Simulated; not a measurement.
Species: Ru II. Configuration: [Ar] 3d10 4s2 4p5.5 4d7.5 (fractional occupations, a model configuration). All-electron calculation, scalar-relativistic Kohn-Sham, exchange-only LDA, spin-polarised, spherical densities, point nucleus; open shells are filled with parallel spins first (spin-orbit coupling, left out, can overturn this in heavy ions). Program: a radial shooting solver on a logarithmic mesh with Libxc functionals.

Normalised radial functions P(r) = r R(r), r in bohr:

```
   r/bohr * 3d down, o 4p up, + 4d down (the largest magnitude, 1.62, reaches the edge; | marks zero, & curves that meet)
 0.002341                             &
 0.003635                             &
 0.005599                             &
 0.008624                             &
  0.01328                             &o
  0.02046                             & o
  0.03152                             +* o
  0.04894                             |+*  o
  0.07538                             | +  *o
   0.1161                             |  +o       *
   0.1788                          o  |     +              *
   0.2755                    o        |     +                    *
   0.4277                         o   | +                    *
   0.6589                       +     |          o*
    1.015                +            |  *              o
    1.563                 +           *          o
    2.408                     +       *  o
    3.739                          +  &
    5.759                            +&
    8.871                             &
```

3d down: eigenvalue -280.03 eV, 0 radial nodes, <r> = 0.384 bohr, 90 % of the charge inside 0.612 bohr. 4p up: eigenvalue -54.357 eV, 2 radial nodes at r = 0.151, 0.489 bohr, <r> = 1.13 bohr, 90 % of the charge inside 1.67 bohr. 4d down: eigenvalue -10.655 eV, 1 radial node at r = 0.483 bohr, <r> = 1.68 bohr, 90 % of the charge inside 2.75 bohr.

Run time: the calculation behind this took 0.3 s of wall time on one thread (processor not recorded).
